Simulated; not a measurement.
## Energy profile

The step: CH₄BFO ([CH3][O][BH][F]) → CH₃BO ([BH]1[CH2][O]1) + HF; bonds formed: B1–C4, F2–H5; bonds broken: B1–F2, C4–H5 (atoms numbered as in the saddle structure below).

```json
{"atom": "B1", "x (Å)": "-0.3103", "y (Å)": "-0.7649", "z (Å)": "0.1893"}
{"atom": "F2", "x (Å)": "-0.2120", "y (Å)": "-0.8027", "z (Å)": "-1.5306"}
{"atom": "O3", "x (Å)": "-1.0876", "y (Å)": "0.2187", "z (Å)": "0.6866"}
{"atom": "C4", "x (Å)": "0.2292", "y (Å)": "0.7447", "z (Å)": "0.3165"}
{"atom": "H5", "x (Å)": "0.4112", "y (Å)": "-0.0837", "z (Å)": "-0.9823"}
{"atom": "H6", "x (Å)": "-0.0368", "y (Å)": "-1.8590", "z (Å)": "0.5455"}
{"atom": "H7", "x (Å)": "0.1338", "y (Å)": "1.5734", "z (Å)": "-0.3866"}
{"atom": "H8", "x (Å)": "0.8726", "y (Å)": "0.9735", "z (Å)": "1.1615"}
```

Electronic energies by CCSD(T) at an estimated basis limit (MP2 extrapolated from triple and quadruple zeta, plus CCSD(T) − MP2 in triple zeta), on PBE0-D4/def2-TZVP structures; CH$_{4}$BFO, singlet; no counterpoise correction. Program: an electronic-structure code. Basis: def2-TZVPP and def2-QZVPP. Cores are frozen in the correlated methods. Extrapolation: Hartree–Fock as exp(−7.88 √X), correlation as X^−2.97.

(1) Give the profile in kcal/mol, counted from the start structure. (Judge from chemistry; the value comes from the calculation.)

T1 diagnostic: at most 0.017.

Results:

(1) Computed:
```json
{"point": "start structure", "kcal/mol": "0.00"}
{"point": "saddle", "kcal/mol": "90.64"}
{"point": "end structure", "kcal/mol": "70.14"}
{"point": "separated: CH$_{3}$BO (linked as [BH]1[CH2][O]1; B1, O3, C4, H6, H7, H8; singlet) + HF (F2, H5; singlet)", "kcal/mol": "73.41"}
```

For scale, one of the runs: CCSD(T)/def2-TZVPP, 180 basis functions, launched by `dft run in.yaml --threads 2 --pin off --events-out ev --progress --plain --max-ram 4352MiB`. Hardware: 2 CPU threads, shared host. Wall time 51 s; peak host memory 1.9 GiB.
